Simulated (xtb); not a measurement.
AgCl, triplet, at a GFN2-xTB geometry of the parent state (such geometries of metal compounds can be far from the true shape) (another spin typed on purpose, not shown lowest).

Input for xtb:
```
$ xtb mol.xyz --gfn 1 --chrg 0 --uhf 2 --json

# file mol.xyz
2

Ag    -0.00000000    -0.00000000    -0.58724977
Cl     0.00000000     0.00000000     1.62357288
```

Question: What does this run give for the total energy, partial charges in atom order, dipole moment?

Answer: 
```yaml
total_energy: -7.978834 Ha
partial_charges_in_atom_order: Ag1 0.31, Cl2 -0.31
dipole_moment: 1.86 D
```
